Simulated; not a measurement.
Harmonic frequencies (cm⁻¹) at PBE0-D4/def2-TZVP from the program: 31, 75, 137, 281, 296, 311, 433, 495, 545, 579, 658, 750, 817, 1087, 1098, 1138, 1332, 1358, 1620, 2279, 3042.

Each molecule was computed in one conformer, which needn't be the lowest.

**Question.** Which molecule is it?
A. `FC(F)[SiH]1N=C1Cl`
B. `NC#C[SiH3]`
C. `BC(N)=[Se]`
D. `[AlH2][NH][Ga]([Cl])[GaH2]`

**Answer.** A.

Wall times of runs on species here: PBE0-D4/def2-TZVP vibrational analysis (4 runs), 84 s to 3.6 min each. They ran on 2 to 4 threads of various AMD EPYC, Arm Neoverse and Intel Xeon processors, plus one NVIDIA H100 GPU for one of the runs. Shared hosts and GPUs; development build.
